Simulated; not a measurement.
Relaxation of Ga2(mu-H)2H4 (reference geometry (rough xTB geometry); pre-relaxed with PBE0/def2-TZVP). Method: frozen-core MP2/def2-TZVP, restricted.

Input:
```yaml
crystal:
  periodic: [false, false, false]
  atoms:
    - { symbol: Ga, position_ang: [1.295507, -0.003678, -0.004418] }
    - { symbol: Ga, position_ang: [-1.295488, 0.003676, 0.004525] }
    - { symbol: H, position_ang: [0.003346, 1.183252, -0.002507] }
    - { symbol: H, position_ang: [1.955719, -0.001515, 1.40296] }
    - { symbol: H, position_ang: [1.943996, -0.009512, -1.417233] }
    - { symbol: H, position_ang: [-0.003314, -1.183253, 0.004233] }
    - { symbol: H, position_ang: [-1.945941, 0.00952, 1.416425] }
    - { symbol: H, position_ang: [-1.953724, 0.00151, -1.403784] }
basis:
  gaussian: { orbitals: def2-TZVP }
correlation:
  method: mp2
scf:
  omitted_lower_state_checks: [cluster_reference, increment]
magnetization:
  spin_polarized: false
relax:
  f_tol: 0.004
  max_steps: 150
  escape_saddle: false
```

Output:

```
[...]
these checks for a lower state are left out or cut short: cluster_reference, increment
integrals: 0.11 GiB planned
1014 factors; integrals over basis functions are off by at most 3.0e-4 eV
mean field: 0.50 GiB planned
mean field evaluation 1: about -104761.4620 eV, gradient 1.6e1 eV
mean field evaluation 2: about -104761.5078 eV, gradient 1.6e1 eV
mean field evaluation 4: about -104762.5488 eV, gradient 3.2e0 eV
mean field evaluation 8: about -104762.5729 eV, gradient 1.7e-4 eV
mean field -104762.57286449 eV, -3849.9535421475 hartree, gradient 2.9e-6 eV, S^2 0.000000; 0 other end points of the search recorded, 0 dependent functions left out
18 core orbitals not correlated
reference -104762.57286449 eV, -3849.9535421475 hartree; 16, 16 occupied and 98, 98 virtual orbitals, 1014 factors
densities: 0.38 GiB planned
second order -13.25536817 eV of doubles, -0.00000000 eV of singles
the calculation of the forces begins
relax step   1: F+E_penalty+E_count = -104775.82823266 eV  Δ(F+E_penalty+E_count) = +0.000e0 eV  max|allowed force component| = 1.495e-1 eV/Å  Δτ_max = 0.0000 Å  (40 SCF iters, accepted)
these checks for a lower state are left out or cut short: starts, cluster_reference, orbital_swaps, neighbouring_geometries, increment
integrals: 0.11 GiB planned
1014 factors; integrals over basis functions are off by at most 3.0e-4 eV
mean field: 0.50 GiB planned
mean field evaluation 16: about -104762.5525 eV, gradient 1.4e-3 eV
mean field -104762.55253988 eV, -3849.9527952319 hartree, gradient 6.4e-6 eV, S^2 0.000000; 0 other end points of the search recorded, 0 dependent functions left out
18 core orbitals not correlated
reference -104762.55253988 eV, -3849.9527952319 hartree; 16, 16 occupied and 98, 98 virtual orbitals, 1014 factors
densities: 0.38 GiB planned
second order -13.28160299 eV of doubles, -0.00000000 eV of singles
the calculation of the forces begins
relax step   2: F+E_penalty+E_count = -104775.83414286 eV  Δ(F+E_penalty+E_count) = -5.910e-3 eV  max|allowed force component| = 2.393e-2 eV/Å  Δτ_max = 0.0140 Å  (31 SCF iters, accepted)
these checks for a lower state are left out or cut short: starts, cluster_reference, orbital_swaps, neighbouring_geometries, increment
integrals: 0.11 GiB planned
1014 factors; integrals over basis functions are off by at most 3.0e-4 eV
mean field: 0.50 GiB planned
mean field -104762.55111318 eV, -3849.9527428018 hartree, gradient 2.1e-6 eV, S^2 0.000000; 0 other end points of the search recorded, 0 dependent functions left out
18 core orbitals not correlated
reference -104762.55111318 eV, -3849.9527428018 hartree; 16, 16 occupied and 98, 98 virtual orbitals, 1014 factors
densities: 0.38 GiB planned
second order -13.28311082 eV of doubles, -0.00000000 eV of singles
the calculation of the forces begins
relax step   3: F+E_penalty+E_count = -104775.83422400 eV  Δ(F+E_penalty+E_count) = -8.113e-5 eV  max|allowed force component| = 1.513e-2 eV/Å  Δτ_max = 0.0047 Å  (30 SCF iters, accepted)
these checks for a lower state are left out or cut short: starts, cluster_reference, orbital_swaps, neighbouring_geometries, increment
integrals: 0.11 GiB planned
1014 factors; integrals over basis functions are off by at most 3.0e-4 eV
mean field: 0.50 GiB planned
mean field evaluation 32: about -104762.5507 eV, gradient 6.9e-6 eV
mean field -104762.55067499 eV, -3849.9527266986 hartree, gradient 3.0e-6 eV, S^2 0.000000; 0 other end points of the search recorded, 0 dependent functions left out
18 core orbitals not correlated
reference -104762.55067499 eV, -3849.9527266986 hartree; 16, 16 occupied and 98, 98 virtual orbitals, 1014 factors
densities: 0.38 GiB planned
second order -13.28358522 eV of doubles, -0.00000000 eV of singles
the calculation of the forces begins
relax step   4: F+E_penalty+E_count = -104775.83426022 eV  Δ(F+E_penalty+E_count) = -3.622e-5 eV  max|allowed force component| = 5.707e-4 eV/Å  Δτ_max = 0.0020 Å  (30 SCF iters, accepted)
these checks for a lower state are left out or cut short: cluster_reference, increment
integrals: 0.11 GiB planned
1014 factors; integrals over basis functions are off by at most 3.0e-4 eV
mean field: 0.50 GiB planned
mean field -104762.55067499 eV, -3849.9527266986 hartree, gradient 3.0e-6 eV, S^2 0.000000; 1 other end points of the search recorded, 0 dependent functions left out
18 core orbitals not correlated
reference -104762.55067499 eV, -3849.9527266986 hartree; 16, 16 occupied and 98, 98 virtual orbitals, 1014 factors
densities: 0.38 GiB planned
second order -13.28358522 eV of doubles, -0.00000000 eV of singles
the calculation of the forces begins
Total energy: -104775.83426022 eV, -3850.4408894517 hartree
Atom 0 at     1.284780    -0.003639    -0.004382 Å, force     0.000571     0.000018    -0.000025 eV/Å
Atom 1 at    -1.284754     0.003639     0.004485 Å, force    -0.000568    -0.000018    -0.000021 eV/Å
Atom 2 at     0.003334     1.177531    -0.002756 Å, force     0.000008    -0.000053    -0.000105 eV/Å
Atom 3 at     1.946882    -0.001526     1.391080 Å, force    -0.000152    -0.000002     0.000302 eV/Å
Atom 4 at     1.935848    -0.009458    -1.405026 Å, force     0.000076    -0.000004    -0.000174 eV/Å
Atom 5 at    -0.003305    -1.177527     0.003950 Å, force    -0.000010     0.000053    -0.000105 eV/Å
Atom 6 at    -1.937188     0.009460     1.404483 Å, force     0.000154     0.000004     0.000302 eV/Å
Atom 7 at    -1.945496     0.001520    -1.391632 Å, force    -0.000078     0.000003    -0.000174 eV/Å
Dipole moment:     0.000000     0.000000     0.000146 e Å
Checks for a lower state left out: cluster_reference, increment
```

Vibrations at the relaxed geometry, end of the output:

```
Total energy: -104775.83426034 eV, -3850.4408894562 hartree
Atom 0 at     1.284779    -0.003639    -0.004382 Å, force     0.000569     0.000018    -0.000024 eV/Å
Atom 1 at    -1.284754     0.003639     0.004485 Å, force    -0.000569    -0.000018    -0.000020 eV/Å
Atom 2 at     0.003334     1.177531    -0.002756 Å, force     0.000009    -0.000054    -0.000105 eV/Å
Atom 3 at     1.946882    -0.001526     1.391080 Å, force    -0.000152    -0.000002     0.000301 eV/Å
Atom 4 at     1.935848    -0.009458    -1.405026 Å, force     0.000077    -0.000004    -0.000174 eV/Å
Atom 5 at    -0.003305    -1.177527     0.003950 Å, force    -0.000009     0.000053    -0.000105 eV/Å
Atom 6 at    -1.937188     0.009460     1.404483 Å, force     0.000154     0.000004     0.000300 eV/Å
Atom 7 at    -1.945496     0.001520    -1.391632 Å, force    -0.000078     0.000003    -0.000174 eV/Å
Dipole moment:     0.000001     0.000000     0.000146 e Å
Vibrations: 219.05 242.50 423.30 476.51 488.67 669.70 701.79 759.10 790.21 797.20 1332.85 1386.42 1410.78 1584.76 2075.48 2082.00 2088.01 2093.52 cm⁻¹, zero-point energy 1.216399 eV
Checks for a lower state left out: cluster_reference, increment
```

Outcome: it keeps the bonding that the shown geometry already has, with two bridging and four terminal hydrogens (D2h); minimum. Bonds are judged by distance (1.2 times the sum of covalent radii, 1.32 for bridging hydrogen, 1.5 where pieces are held stiffly; atoms across a flat four-ring of two O, N, S or halogen bridges, and doubly bridged s-block atoms, are not joined).
